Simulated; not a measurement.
Reactions of C2H6Cl2InN, SMILES `C[N](C)[In]([Cl])[Cl]`.

Calculated with an electronic-structure code (gas phase, PBE0-D4/def2-TZVP geometries, no zero-point term in ΔE). CBS: MP2 limit from def2 TZ/QZ plus the TZ coupled-cluster correction, frozen cores. This one scheme is used for every species, atoms too. DFT in def2-TZVPP. B3LYP here is the variant with VWN-RPA as its local correlation; programs differ in this. No spin–orbit coupling; open shells (•) take unrestricted orbitals. Spin–orbit coupling would lower the free atoms: a little for F. def2 core potentials past Kr. Bonds to Br, In are less sure, by a few kJ/mol each and by 10 to 20 or more in all where they break to atoms, as the def2 sets lack core-valence functions. Scalar relativity is left out up to krypton. Each species was taken in one conformer, which may not be the lowest.

```tsv
reaction	r2SCAN-D4 (eV)	MP2/CBS(def2) (eV)	B3LYP-D4 (eV)
`C[N](C)[In]([Cl])[Cl]` + `[OH][Al]([F])[Br]` → `C[O][Al]([F])[Br]` + `C[NH][In]([Cl])[Cl]`	0.33	0.43	0.29
`C[N](C)[In]([Cl])[Cl]` + H₂S → `[SH][In]([Cl])[Cl]` + `CNC`	-0.87	-0.74	-0.84
`C[N](C)[In]([Cl])[Cl]` + `O[SiH]` → `CO[SiH]` + `C[NH][In]([Cl])[Cl]`	0.22	0.32	0.17
`C[N](C)[In]([Cl])[Cl]` → `[CH2][N](C)[In]([Cl])[Cl]`• + H•	3.02	3.25	2.98
`C[N](C)[In]([Cl])[Cl]` → `[Cl][InH][Cl]` + `C=NC`	1.18	1.45	1.07
`C[N](C)[In]([Cl])[Cl]` + CH₃OH → `C[O][In]([Cl])[Cl]` + `CNC`	-0.11	0.02	-0.09
`C[N](C)[In]([Cl])[Cl]` + F• → `[CH2][N](C)[In]([Cl])[Cl]`• + H–F	-2.94	-3.11	-3.02
`C[N](C)[In]([Cl])[Cl]` + `F[C](F)F`• → `[CH2][N](C)[In]([Cl])[Cl]`• + `FC(F)F`	-1.62	-1.66	-1.81
`C[N](C)[In]([Cl])[Cl]` + `CCC(C)(C)CC` → `CCCC(C)(C)CC` + `C[NH][In]([Cl])[Cl]`	-0.26	-0.26	-0.24
`C[N](C)[In]([Cl])[Cl]` + `C[SiH](C)C` → `[CH3][In]([Cl])[Cl]` + `CN(C)[SiH](C)C`	-0.41	-0.37	-0.45
```

**Question.** Give the CCSD(T)/CBS values in the same order. (Best estimate.)

**Answer.** The calculation gave: 0.37, -0.75, 0.27, 3.24, 1.27, -0.02, -2.94, -1.72, -0.26, -0.35 eV.

Largest T1 diagnostic: 0.016, for `O[SiH]`.

Wall times of runs on species here (2 to 26 atoms): PBE0-D4/def2-TZVPP single point (22 runs), 0.15 to 11 s each on 2 to 6 threads, plus one NVIDIA H100 GPU for 5 of the runs; PBE0-D4/def2-TZVP vibrational analysis (19 runs), 1.2 s to 4.1 min each on 2 to 4 threads, plus one NVIDIA H100 GPU for 2 of the runs. They ran on various AMD EPYC and Arm Neoverse processors (where recorded). Some hosts and some GPUs were shared, so the times are rough. The program was a development build.
